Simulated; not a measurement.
Computed with an electronic-structure code on PBE0-D4/def2-TZVP structures; ΔE is electronic, products minus reactants. CBS: MP2 limit from def2 TZ/QZ plus the TZ coupled-cluster correction, frozen cores. Functionals use def2-TZVPP. HSE06 is defined as in plane-wave codes. For Br outer-core shells are correlated without core-valence functions, which leaves a few kJ/mol of doubt a bond. Scalar relativity is left out up to krypton.

Consider the cleavage of the Zn–B bond: `C#C[BH][ZnH]` + HBr → `[ZnH][Br]` + `BC#C`.

| level | ΔE (kcal/mol) | difference from CCSD(T)/CBS |
| --- | --- | --- |
| revPBE-D4 | -36.9 | 5.8 |
| B97M-V | -39.9 | 2.8 |
| r2SCANh-D4 | -41.9 | 0.8 |
| r2SCAN0-D4 | -43.0 | -0.3 |
| HSE06-D4 | -40.5 | 2.2 |
| BHLYP-D4 | -44.8 | -2.1 |
| ωB97X-V | -42.1 | 0.6 |
| r2SCAN | -41.2 | 1.5 |
| r2SCANh | -42.0 | 0.7 |
| BHLYP | -45.2 | -2.5 |
| RPA@PBE/def2-TZVPP | -38.4 | 4.3 |
| CCSD/def2-SVP | -41.4 | 1.3 |
| CCSD(T)/def2-SVP | -40.3 | 2.4 |
| HF/def2-TZVPP | -50.9 | -8.2 |
| MP2/def2-QZVPP | -43.3 | -0.6 |
| HF/CBS(def2) | -51.3 | -8.6 |
| CCSD(T)/CBS | -42.7 | 0 |

Largest T1 diagnostic among the species: 0.016.

In def2-TZVPP, CCSD(T) changes the Hartree–Fock value by +10.1 kcal/mol (the triples alone add +1.2 kcal/mol) and MP2 changes it by +8.9 kcal/mol. From r2SCAN to r2SCAN0 (25 % exact exchange), in def2-TZVPP and without D4, ΔE moves by −2.0 kcal/mol. At CCSD(T), def2-SVP lies +2.4 kcal/mol from the extrapolated value and def2-TZVPP +1.9 kcal/mol.

CCSD(T)/CBS has its own doubt, a few kJ/mol and more with outer-core shells, so smaller differences from it don't rank the levels.

Wall-clock times of runs on species here (2 to 7 atoms): CCSD(T)/def2-SVP single point (2 runs), 0.45 to 0.85 s each; PBE0-D4/def2-TZVPP single point (4 runs), 0.5 to 3.2 s each; BHLYP-D4/def2-TZVPP single point (4 runs), 0.4 to 4 s each; CCSD(T)/def2-TZVPP single point (2 runs), 0.89 to 7.5 s each; CCSD(T)/def2-QZVPP single point, 6.5 s; MP2/def2-QZVPP single point, 19 min. They ran on 2 threads of AMD EPYC 7R13 or Arm Neoverse V2 (where recorded). Some hosts were shared with other jobs. The program was a development build.
